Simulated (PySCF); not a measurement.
Screening by computed properties: pick the candidate that meets the target.

Species are written as SMILES; each is one conformer at its optimised geometry, gas phase, non-relativistic unless stated. Electronic properties by PySCF.

The conformers computed, where there is a choice (atom-mapped SMILES and torsion angles):
- `[CH2:1]=[C:2]([CH3:3])[c:4]1[cH:5][cH:6][cH:7][c:8]([CH3:9])[cH:10]1`: C1–C2–C4–C5 -143°
- `[CH3:1][CH:2]([CH3:3])[O:4][SiH2:5][O:6][SiH2:7][F:8]`: C1–C2–O4–Si5 48°, C2–O4–Si5–O6 170°, O4–Si5–O6–Si7 117°, Si5–O6–Si7–F8 44°
- `[CH2:1]=[CH:2][CH2:3][Si@H:4]([Cl:5])[C:6]1=[C:7]([Cl:8])[CH2:9][CH2:10]1`: C1–C2–C3–Si4 -107°, C2–C3–Si4–Cl5 60°, C3–Si4–C6–C7 -37°
- `[CH3:1][CH2:2][O:3][Si@H:4](/[CH:5]=[CH:6]\[SiH3:7])[NH:8][CH3:9]`: C1–C2–O3–Si4 175°, C2–O3–Si4–C5 180°, O3–Si4–C5–C6 -2°, O3–Si4–N8–C9 180°

The conformers of `[SiH3]C[C@@]12C=C[C@@]3(Cl)C[C@@H]1[C@@H]23` aren't listed.

Task: Wanted: HOMO–LUMO gap below 6.2 eV (PBE0/pcSseg-1) and HOMO energy below -6.7 eV (PBE0/pcSseg-1), at GFN2-xTB geometries. Which candidate meets both?
A. `C=CC[Si@H](Cl)C1=C(Cl)CC1`
B. `C#C[C@@H]1C(=O)[SiH2][C@@]1(C)C#N`
C. `C=C(C)C1=CC=CC(C)=C1`
D. `CC(C)O[SiH2]O[SiH2]F`
E. `[SiH3]C[C@@]12C=C[C@@]3(Cl)C[C@@H]1[C@@H]23`

Result: B. Computed values:
```
                                    species  HOMO–LUMO gap  HOMO energy
          C#C[C@@H]1C(=O)[SiH2][C@@]1(C)C#N        5.20 eV     -7.29 eV
                       C=C(C)C1=CC=CC(C)=C1        5.90 eV     -6.55 eV
                  C=CC[Si@H](Cl)C1=C(Cl)CC1        6.47 eV     -7.17 eV
[SiH3]C[C@@]12C=C[C@@]3(Cl)C[C@@H]1[C@@H]23        6.80 eV     -6.91 eV
                       CC(C)O[SiH2]O[SiH2]F        8.92 eV     -8.15 eV
```

Task: Wanted: dipole moment below 2.4 D (PBE0/pcSseg-1) and smallest rotational constant below 0.6 GHz (GFN2-xTB), at GFN2-xTB geometries. Which candidate meets both?
A. `C=C(C)C1=CC=CC(C)=C1`
B. `CCO[Si@H](/C=C\[SiH3])NC`
C. `[C@@H]1(C#C)C(=O)[SiH2][C@]1(C#N)C`
D. `CC(C)O[SiH2]O[SiH2]F`

Result: B. Computed values:
| species | dipole moment | smallest rotational constant |
| --- | --- | --- |
| C=C(C)C1=CC=CC(C)=C1 | 0.26 D | 0.718 GHz |
| CCO[Si@H](/C=C\[SiH3])NC | 2.08 D | 0.553 GHz |
| CC(C)O[SiH2]O[SiH2]F | 2.68 D | 0.489 GHz |
| [C@@H]1(C#C)C(=O)[SiH2][C@]1(C#N)C | 3.01 D | 0.785 GHz |

Run times: 6 timed runs behind this (PBE0/pcSseg-1 NMR shielding; inputs of 17 to 24 atoms) took 40 s to 3 min of wall time each (median 78 s), on one thread of various Arm Neoverse and Intel Xeon processors (where recorded). Some hosts were shared, so the times are rough.
